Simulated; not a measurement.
H$_{8}$Ga$_{2}$N$_{2}$, singlet, at a GFN2-xTB geometry (such geometries of metal compounds can be far from the true shape). Base run: the program with HF/STO-3G.

Input for the program:
Input:
```yaml
crystal:
  periodic: [false, false, false]
  atoms:
    - {symbol: Ga, position_ang: [1.43325674, -0.04914120, -0.01242721]}
    - {symbol: Ga, position_ang: [-1.43330578, 0.04905814, 0.00469389]}
    - {symbol: N, position_ang: [0.04892703, 1.42856293, -0.00184163]}
    - {symbol: H, position_ang: [0.06542587, 2.05140408, -0.81181597]}
    - {symbol: H, position_ang: [0.07482363, 2.04206859, 0.81518357]}
    - {symbol: H, position_ang: [2.19582426, -0.06052477, 1.32822993]}
    - {symbol: H, position_ang: [2.14622730, -0.08849423, -1.37917965]}
    - {symbol: N, position_ang: [-0.04875191, -1.42826630, 0.02946082]}
    - {symbol: H, position_ang: [-0.07543448, -2.06835750, -0.76667550]}
    - {symbol: H, position_ang: [-0.06420360, -2.02407951, 0.85973660]}
    - {symbol: H, position_ang: [-2.17881498, 0.08933648, 1.35435831]}
    - {symbol: H, position_ang: [-2.16355380, 0.05914519, -1.35343865]}
basis:
  gaussian:
    orbitals: STO-3G
hamiltonian:
  xc: hf
```

The base run was repeated with changes; each row names its change, and settings that it needs were set with it.

```csv
change,ΔE vs base (eV)
base,0.00
occupation = up:A1:17 A2:5 B1:8 B2:12 down:A1:17 A2:5 B1:8 B2:12,20.92
occupation = up:A1:15 A2:5 B1:9 B2:13 down:A1:15 A2:5 B1:9 B2:13,19.81
occupation = up:A1:17 A2:5 B1:7 B2:13 down:A1:17 A2:5 B1:7 B2:13,22.79
occupation = up:A1:16 A2:6 B1:7 B2:13 down:A1:16 A2:6 B1:7 B2:13,24.51
occupation = up:A1:16 A2:5 B1:8 B2:13 down:A1:16 A2:5 B1:8 B2:13,0.00
symmetry_tolerance_ang = 0.01,0.00
```
